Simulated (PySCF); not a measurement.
# Assigning NMR signals

Bonds (- single, = double, # triple, : aromatic): C1-C2, C2=C3, C3-Si4, C3-C5, C5-Cl6, C5-Cl7, C2-C8, C8-Cl9, C8-Cl10. C1 carries H11, H12, H13; Si4 carries H14, H15, H16; C5 carries H17; C8 carries H18. Stereochemistry as in C/C(=C(\[SiH3])C(Cl)Cl)C(Cl)Cl.

PySCF calculation with GFN2-xTB geometry and PBE0/pcSseg-1 with gauge-including orbitals; averaged over atoms made equivalent by symmetry, fast rotation or ring inversion, relativity neglected, one computed conformer, no solvent.

References, each an isolated molecule treated in the same way: ¹³C, ¹H against TMS.

(1) Assign these signals to the numbered atoms. ¹³C{¹H} NMR (computed): δ 166.0 (C), 135.3 (C), 83.8 (CH), 83.1 (CH), 22.2 (CH3).

(2) Assign these signals to the numbered atoms. ¹H NMR (400 MHz, computed): δ 7.76 (s, 1H), 6.31 (s, 1H), 4.22 (s, 3H), 2.19 (s, 3H).

## Answers

(1) 
```tsv
δ (ppm)	atoms	environment	reason
166.0	C2	fully substituted alkene carbon	–
135.3	C3	fully substituted alkene carbon	the olefinic region
83.8	C8	allylic sp3 CH bonded to 2 Cl	2 electronegative neighbours deshield it
83.1	C5	allylic sp3 CH bonded to 2 Cl	–
22.2	C1	allylic methyl carbon	saturated and bonded to C and H only
```

C8 and C5 lie closer than the usual error of such a calculation, so a measured spectrum could show them in the other order.

(2) 
| δ (ppm) | atoms | environment | reason |
| --- | --- | --- | --- |
| 7.76 | H18 | hydrogen on an allylic sp3 CH bonded to 2 Cl | its carbon carries Cl, which withdraws density |
| 6.31 | H17 | hydrogen on an allylic sp3 CH bonded to 2 Cl | – |
| 4.22 | H14/H15/H16 | hydrogen on a silicon bonded to C | – |
| 2.19 | H11/H12/H13 | hydrogen on an allylic methyl carbon | allylic position |

Carbons that carry Cl, above all several Cl atoms, come out too deshielded, partly because spin–orbit coupling is missing. Shifts are as computed. Against solution values, carbons near 30 ppm lie about +3 ppm off and those near 130 ppm about +5 ppm; carbons on Cl a further +6 ppm. Of 1309 compounds with measured shifts, 239 miss one by over three times the rms of a fit or turn the order of signals round; such compounds aren't used in these exercises. No couplings were computed; multiplicities are counted from neighbouring protons, with m where these are inequivalent, close in shift, in a saturated or five-membered ring or joined by F or P, and br s for small geminal =CH2 splittings.

Timing: the PBE0/pcSseg-1 NMR shielding run behind this (18 atoms in its input) needed 2 min of wall time on one thread of Arm Neoverse N1, with a peak memory of 1.2 GiB. The host was shared with other jobs.
